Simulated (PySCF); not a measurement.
C₃H₈AsB.
Cartesian coordinates in Å at the GFN2-xTB level; atoms count from 1:
```xyz
13
C3H8AsB angstrom
C      2.6384    0.6715   -0.4307
C      1.4187    0.0388    0.0339
C      0.4157   -0.5036    0.4283
B     -0.8146   -1.2520    0.9769
As    -2.3350    0.0517    0.0907
H      3.2002    1.0736    0.4132
H      2.4023    1.4882   -1.1140
H      3.2597   -0.0544   -0.9562
H     -1.0442   -2.3112    0.4925
H     -1.0103   -1.1520    2.1434
H     -3.8318    0.1933    0.0142
H     -2.1374    1.4940    0.3800
H     -2.1661    0.2625   -1.3686
```

The closed-shell ground state was solved at several levels (PySCF, density fitting, gas phase). The calculation is non-relativistic and has no spin–orbit coupling, an omission that weighs most on arsenic.

```tsv
level	basis functions	HOMO (eV)	LUMO (eV)	gap (eV)	dipole (D)
PBE0/pcSseg-1	149	-6.82	-0.57	6.25	3.35
B3LYP/pcJ-1 (pcSseg-1 on As)	229	-6.61	-0.78	5.83	3.21
```

Q: What might wB97X-D/def2-SVPD (182 basis functions) give for the same quantities?

A: HOMO -8.67 eV, LUMO 1.08 eV, gap 9.75 eV, dipole 3.25 D.

Q: Over all these levels, which gives the widest orbital gap and which the narrowest?

A: wB97X-D/def2-SVPD (range-separated hybrid) has the widest, 9.75 eV, and B3LYP/pcJ-1 (pcSseg-1 on As) (global hybrid, 20 % exact exchange) the narrowest, 5.83 eV. Functional and basis both differ between the two, so the spread mixes both effects.

Q: How far do the dipole and the HOMO energy spread over the levels?

A: The dipole runs from 3.21 to 3.35 D (mean 3.27 D) and the HOMO from -8.67 to -6.61 eV.

Time and hardware: 3 timed runs behind this (inputs of 13 atoms) took 37 to 73 s of wall time each, on one thread of Arm Neoverse N1. Of these: PBE0/pcSseg-1 NMR shielding, 37 s; TDDFT wB97X-D/def2-SVPD, 50 s. This isn't a like-for-like benchmark. The hosts were shared with other jobs.
